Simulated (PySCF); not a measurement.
**Highest orbital energy against ionisation energy along the 6p block**

Calculated with PySCF 2.14, no spin-orbit coupling. Each cell gives −ε(HOMO) / ΔSCF in eV; NIST values include spin-orbit coupling, (s) semi-empirical, (t) theoretical.

| species | UHF | LDA | PBE | PBE0 | r2SCAN | NIST (lowest levels) |
| --- | --- | --- | --- | --- | --- | --- |
| Tl²⁺ (aug-cc-pVQZ-PP with one added diffuse shell each of s, p, d, f, g type with ECP60MDF, ECP) | 28.414 / 28.160 | 26.150 / 30.764 | 25.747 / 30.307 | 26.637 / 29.959 | 26.016 / 30.123 | 29.852 |
| Pb²⁺ (aug-cc-pVQZ-PP with one added diffuse shell each of s, p, d, f, g type with ECP60MDF, ECP) | 30.101 / 29.766 | 27.830 / 32.606 | 27.385 / 32.100 | 28.329 / 31.752 | 27.576 / 31.844 | 31.937 |
| Bi²⁺ (aug-cc-pVQZ-PP with one added diffuse shell each of s, p, d, f, g type with ECP60MDF, ECP) | 23.333 / 23.052 | 19.723 / 23.883 | 19.593 / 23.638 | 20.704 / 23.665 | 19.943 / 23.734 | 25.571 |
| Po²⁺ (aug-cc-pVQZ-PP with one added diffuse shell each of s, p, d, f, g type with ECP60MDF, ECP) | 25.957 / 25.603 | 21.940 / 26.360 | 21.820 / 26.116 | 23.045 / 26.182 | 22.234 / 26.272 | 27.3 ± 0.7 (s) |
| At²⁺ (aug-cc-pVQZ-PP with one added diffuse shell each of s, p, d, f, g type with ECP60MDF, ECP) | 28.652 / 28.231 | 24.170 / 28.842 | 24.072 / 28.619 | 25.423 / 28.737 | 24.579 / 28.879 | 26.58 ± 0.05 (s) |
| Rn²⁺ (aug-cc-pVQZ-PP with one added diffuse shell each of s, p, d, f, g type with ECP60MDF, ECP) | 28.157 / 27.526 | 24.402 / 29.039 | 24.178 / 28.667 | 25.441 / 28.673 | 24.461 / 28.604 | 29.4 ± 1 (s) |

Problem. How far is −ε(HOMO) from ΔSCF on average for each method, and why?

Solution. UHF 0.38 eV; LDA -4.55 eV; PBE -4.44 eV; PBE0 -3.23 eV; r2SCAN -4.11 eV. Hartree-Fock orbital energies lack relaxation and so exceed the ΔSCF value; semilocal functionals have convex E(N) from self-interaction, so their HOMO lies far too high; exact exchange moves hybrids part of the way back.
